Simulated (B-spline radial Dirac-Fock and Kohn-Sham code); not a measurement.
# Elastic scattering of 50 eV electrons by the Lv atom

Calculated with a radial atomic solver, using relativistic (Dirac) partial waves in the static field of the Dirac-Fock atom with Furness-McCarthy exchange, without polarisation or absorption potentials. Below a few hundred eV the neglected polarisation potential matters, most of all at small angles.

The run's input, task.json:

```json
{"items": [{
  "Z": 116,
  "q": 0,
  "cfg": [[1, 0, 2], [2, 0, 2], [2, 1, 6], [3, 0, 2], [3, 1, 6], [3, 2, 10], [4, 0, 2], [4, 1, 6], [4, 2, 10], [4, 3, 14], [5, 0, 2], [5, 1, 6], [5, 2, 10], [5, 3, 14], [6, 0, 2], [6, 1, 6], [6, 2, 10], [7, 0, 2], [7, 1, 4]],
  "A": 293,
  "rrms": 6.1226,
  "do": "elastic",
  "energies": [[50, 0]],
  "theta": [0, 1, 2, 3, 5, 7, 10, 15, 20, 25, 30, 40, 50, 60, 70, 80, 90, 100, 110, 120, 130, 140, 150, 160, 170, 180]
}]}
```

Run with: `python xray2_run.py task.json out`

```csv
θ (°),dσ/dΩ (a₀²/sr),Sherman function
0,64.2,0.000
1,64.0,-0.002
2,63.3,-0.004
3,62.2,-0.006
5,58.7,-0.010
7,53.9,-0.015
10,45.0,-0.023
15,29.5,-0.043
20,17.1,-0.070
25,9.45,-0.095
30,5.93,-0.073
40,5.03,0.134
50,5.34,0.282
60,4.14,0.402
70,2.40,0.472
80,1.50,0.161
90,1.57,-0.351
100,1.87,-0.496
110,1.85,-0.467
120,1.53,-0.368
130,1.12,-0.227
140,0.837,-0.059
150,1.01,0.042
160,1.79,0.035
170,2.80,0.015
180,3.27,0.000
```

The total elastic cross section is 45.8 a₀², the first transport cross section 23.2 a₀² and the second, weighted with (3/2) sin²θ, 30.1 a₀². The mean deflection is ⟨1 − cos θ⟩ = 0.507, and 21 % of the collisions scatter beyond 90°.

On this grid of angles the cross section has minima near 40°, 80°, 140°, from interference among the few low partial waves with large phase shifts.
